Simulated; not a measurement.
Reactions of C2H10BNSi (`CB(C)[SiH2]N`).

Computed with an electronic-structure code on PBE0-D4/def2-TZVP structures; ΔE is electronic, products minus reactants. CCSD(T)/CBS is the MP2 limit (def2-TZVPP, def2-QZVPP) plus CCSD(T) − MP2 in def2-TZVPP, frozen cores. This one scheme is used for every species, atoms too. Functionals use def2-TZVPP. Open shells (•) are unrestricted, without spin–orbit coupling. Spin–orbit coupling would lower the free atoms: a little for B, C, Si. Each species was taken in one conformer, which may not be the lowest.

```json
{"reaction": "`CB(C)[SiH2]N` + H–F → `CB(C)[SiH2]F` + NH₃", "MP2/CBS(def2) (eV)": "-0.93", "PBE-D4 (eV)": "-0.93", "r2SCAN-D4 (eV)": "-1.01", "HF/CBS(def2) (eV)": "-1.14", "CCSD(T)/CBS(def2) (eV)": "-0.95"}
{"reaction": "`CB(C)[SiH2]N` + CH₄ → `C[SiH2]B(C)C` + NH₃", "MP2/CBS(def2) (eV)": "0.47", "PBE-D4 (eV)": "0.41", "r2SCAN-D4 (eV)": "0.46", "HF/CBS(def2) (eV)": "0.57", "CCSD(T)/CBS(def2) (eV)": "0.45"}
{"reaction": "`CB(C)[SiH2]N` + `N[Si](O)(Cl)Cl` → `N[SiH2]O[Si](N)(Cl)Cl` + `CBC`", "MP2/CBS(def2) (eV)": "-1.75", "PBE-D4 (eV)": "-1.44", "r2SCAN-D4 (eV)": "-1.64", "HF/CBS(def2) (eV)": "-1.96", "CCSD(T)/CBS(def2) (eV)": "-1.68"}
{"reaction": "`CB(C)[SiH2]N` → B• + 2 C• + 10 H• + N• + Si•", "MP2/CBS(def2) (eV)": "56.34", "PBE-D4 (eV)": "56.80", "r2SCAN-D4 (eV)": "56.24", "HF/CBS(def2) (eV)": "42.31", "CCSD(T)/CBS(def2) (eV)": "56.04"}
{"reaction": "`CB(C)[SiH2]N` → `CB(C)N` + `[SiH2]`", "MP2/CBS(def2) (eV)": "1.37", "PBE-D4 (eV)": "1.28", "r2SCAN-D4 (eV)": "1.42", "HF/CBS(def2) (eV)": "1.00", "CCSD(T)/CBS(def2) (eV)": "1.21"}
{"reaction": "`CB(C)[SiH2]N` + `O=CO` → `CB(C)OC=O` + `N[SiH3]`", "MP2/CBS(def2) (eV)": "-1.48", "PBE-D4 (eV)": "-1.24", "r2SCAN-D4 (eV)": "-1.40", "HF/CBS(def2) (eV)": "-1.66", "CCSD(T)/CBS(def2) (eV)": "-1.45"}
{"reaction": "`CB(C)[SiH2]N` + HCl → `CB(C)Cl` + `N[SiH3]`", "MP2/CBS(def2) (eV)": "-1.47", "PBE-D4 (eV)": "-1.29", "r2SCAN-D4 (eV)": "-1.39", "HF/CBS(def2) (eV)": "-1.55", "CCSD(T)/CBS(def2) (eV)": "-1.37"}
{"reaction": "`CB(C)[SiH2]N` + `BC[SiH2]F` → `BCB(C)C` + `N[SiH2][SiH2]F`", "MP2/CBS(def2) (eV)": "-0.16", "PBE-D4 (eV)": "-0.23", "r2SCAN-D4 (eV)": "-0.19", "HF/CBS(def2) (eV)": "-0.16", "CCSD(T)/CBS(def2) (eV)": "-0.17"}
{"reaction": "`CB(C)[SiH2]N` + H–F → `CB(C)F` + `N[SiH3]`", "MP2/CBS(def2) (eV)": "-1.86", "PBE-D4 (eV)": "-1.77", "r2SCAN-D4 (eV)": "-1.94", "HF/CBS(def2) (eV)": "-2.25", "CCSD(T)/CBS(def2) (eV)": "-1.85"}
{"reaction": "`CB(C)[SiH2]N` → `CB[SiH2]N` + `[CH2]` (triplet)", "MP2/CBS(def2) (eV)": "5.14", "PBE-D4 (eV)": "5.10", "r2SCAN-D4 (eV)": "4.80", "HF/CBS(def2) (eV)": "3.37", "CCSD(T)/CBS(def2) (eV)": "4.99"}
```

Largest T1 diagnostic: 0.016, for `O=CO`.

Wall-clock times of runs on species here (2 to 16 atoms): PBE-D4/def2-TZVPP single point (22 runs), 0.2 to 4 s each on 2 to 4 threads, plus one NVIDIA H100 GPU for one of the runs; r2SCAN-D4/def2-TZVPP single point (22 runs), 0.5 to 7 s each on 2 to 4 threads, plus one NVIDIA H100 GPU for one of the runs; PBE0-D4/def2-TZVP relaxation (22 runs), 0.65 s to 3.9 min each on 2 to 4 threads, plus one NVIDIA H100 GPU for 2 of the runs; PBE0-D4/def2-TZVP vibrational analysis (18 runs), 0.9 s to 3.7 min each on 2 to 4 threads. They ran on various AMD EPYC, Arm Neoverse and Intel Xeon processors (where recorded). Some hosts and some GPUs were shared, and the program was a development build.
